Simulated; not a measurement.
Species: Xe3+. Configuration: [Kr] 4d10 5s2 5p3.

Calculated with a radial shooting solver on a logarithmic mesh with Libxc functionals: Dirac Kohn-Sham, PBE, spin-unpolarised, spherical densities, point nucleus; open shells are shared between the two j in proportion to 2j + 1.

Energy parts (hartree):
total: -7447.84020
kinetic: 7913.18665
electron-nucleus: -18048.12775
Hartree: 2873.23564
exchange-correlation: -186.13474

Orbitals (lengths in bohr, moments of r in powers of bohr; <r^-3> diverges for s and p1/2; r(90%) holds 90 % of the orbital's charge):
| orbital | occ. | eigenvalue (hartree) | <r^4> | r(90%) | <r^-3> | small-component weight |
|---|---|---|---|---|---|---|
| 1s1/2 | 2 | -1263.503 | 2.434e-06 | 0.0480 | - | 3.96e-02 |
| 2s1/2 | 2 | -197.6270 | 0.0004111 | 0.177 | - | 8.50e-03 |
| 2p1/2 | 2 | -185.7409 | 0.0002617 | 0.158 | - | 8.53e-03 |
| 2p3/2 | 4 | -173.8103 | 0.0003164 | 0.166 | 5569 | 8.08e-03 |
| 3s1/2 | 2 | -41.41689 | 0.01748 | 0.450 | - | 2.54e-03 |
| 3p1/2 | 2 | -36.47833 | 0.01658 | 0.445 | - | 2.48e-03 |
| 3p3/2 | 4 | -34.21203 | 0.01919 | 0.462 | 1082 | 2.36e-03 |
| 3d3/2 | 4 | -25.52617 | 0.01542 | 0.438 | 174.1 | 2.24e-03 |
| 3d5/2 | 6 | -25.04721 | 0.01614 | 0.443 | 160.5 | 2.20e-03 |
| 4s1/2 | 2 | -8.48674 | 0.4926 | 1.03 | - | 7.39e-04 |
| 4p1/2 | 2 | -6.73779 | 0.6052 | 1.09 | - | 6.76e-04 |
| 4p3/2 | 4 | -6.28516 | 0.7000 | 1.13 | 216.6 | 6.37e-04 |
| 4d3/2 | 4 | -3.45450 | 1.281 | 1.31 | 27.28 | 4.97e-04 |
| 4d5/2 | 6 | -3.38101 | 1.345 | 1.33 | 24.92 | 4.87e-04 |
| 5s1/2 | 2 | -1.84486 | 16.98 | 2.50 | - | 1.52e-04 |
| 5p1/2 | 1 | -1.40027 | 27.82 | 2.84 | - | 1.21e-04 |
| 5p3/2 | 2 | -1.33767 | 31.82 | 2.93 | 30.01 | 1.14e-04 |
| 6s1/2 | 0 | -0.67117 | 344.5 | 5.29 | - | 4.35e-05 |
| 4f5/2 | 0 | -0.56873 | 60.01 | 3.47 | 1.237 | 1.32e-04 |
| 4f7/2 | 0 | -0.56588 | 61.66 | 3.49 | 1.202 | 1.29e-04 |

The highest occupied level is 5p3/2 at -36.400 eV. Summed over all electrons, <r^2> = 36.36 bohr^2, which gives a Langevin (diamagnetic) susceptibility term of -28.8 x 10^-6 cm^3/mol. The density falls to 0.001 e/bohr^3 at r = 3.64 bohr.

Timing: the calculation behind this took 0.15 s of wall time on one thread (processor not recorded).
